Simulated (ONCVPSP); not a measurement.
## Logarithmic derivatives: Cm (Z = 96), ONCV

| Item | Value |
| --- | --- |
| Element | curium (Cm) |
| Generator | ONCVPSP 4.0.1 |
| Type | optimised norm-conserving Vanderbilt (ONCV) |
| Functional | LDA (Perdew-Zunger) |
| Relativity | scalar-relativistic |
| Frozen core | [Xe] 4f14 5d10 |
| Valence charge | 18 |
| Reference configuration | 5f7 6s2 6p6 6d1 7s1 (charge +1) |
| Partial waves | 6s+7s: rc 2.00 bohr, ncon 4, nbas 8, qcut 4.9 1/bohr, 2 projectors; 6p: rc 2.15 bohr, ncon 5, nbas 10, qcut 5.7 1/bohr, 2 projectors, debl 3.6 Ha; 6d: rc 4.00 bohr, ncon 4, nbas 9, qcut 3.9 1/bohr, 2 projectors, debl 2.6 Ha; 5f: rc 1.45 bohr, ncon 3, nbas 6, qcut 14 1/bohr, 2 projectors, debl 0.6 Ha |
| Local potential | polynomial inside 1.05 bohr (lpopt 1, dvloc0 2 Ha) |
| Core correction | none |

The phase is arctan(r·R′/R) of the radial function R(r), unwrapped; energies in Ha, scanned from -4 to 5 Ha. A pole is an energy at which the radial function vanishes at the test radius. The pseudo phase is shifted by a multiple of π to meet the all-electron one at the reference energy, and phase errors are pseudo minus all-electron; the curves can meet again beyond the range given. Levels narrower than the energy grid can be missing from the lists of poles. n/a: not evaluated, since a narrow level or a reset projector energy made the automatic matching unsafe.

| channel | radius (bohr) | reference energy (Ha) | poles, all-electron | poles, pseudo | unbroken range about the reference energy with phases within 0.05 rad | phase error 1 Ha above the reference energy (rad) |
| --- | --- | --- | --- | --- | --- | --- |
| s | 2.03 | -0.37 | -1.88 | -1.88, 4.92 | the whole range | -0.001 |
| p | 2.18 | -1.20 | -0.54 | -0.54 | the whole range | -0.001 |
| d | 4.06 | -0.30 | -0.19, 1.16, 3.37 | -0.19, 1.20, 3.48 | n/a | n/a |
| f | 1.47 | -0.49 | 0.68 | 0.68 | the whole range | -0.000 |

Note: ghosts flagged at negative energy: s at -110.9 eV, d at -66.1 eV; GHOST(+) flagged for p at 61.4 eV. A true bound ghost makes a file unfit for plane-wave use.

Phases in the p channel:

```tsv
E (Ha)	all-electron	pseudo
-3.98	1.323	1.323
-3.74	1.306	1.306
-3.50	1.286	1.286
-3.26	1.261	1.261
-3.02	1.228	1.228
-2.78	1.183	1.183
-2.54	1.117	1.116
-2.30	1.010	1.009
-2.06	0.806	0.805
-1.82	0.348	0.346
-1.58	-0.495	-0.496
-1.34	-1.076	-1.077
-1.10	-1.332	-1.332
-0.86	-1.464	-1.464
-0.62	-1.548	-1.548
-0.38	-1.610	-1.610
-0.14	-1.661	-1.662
0.10	-1.709	-1.710
0.34	-1.759	-1.760
0.58	-1.816	-1.818
0.82	-1.888	-1.890
1.06	-1.988	-1.991
1.30	-2.144	-2.150
1.54	-2.419	-2.428
1.78	-2.919	-2.932
2.02	-3.553	-3.562
2.26	-3.985	-3.954
2.50	-4.218	-4.217
2.74	-4.351	-4.350
2.98	-4.436	-4.434
3.22	-4.495	-4.493
3.46	-4.538	-4.536
3.70	-4.571	-4.570
3.94	-4.598	-4.597
4.18	-4.621	-4.619
4.42	-4.640	-4.638
4.66	-4.657	-4.655
4.90	-4.672	-4.670
```

Time and hardware: the ONCVPSP run behind this took 7.3 s of wall time on one thread (processor not recorded).
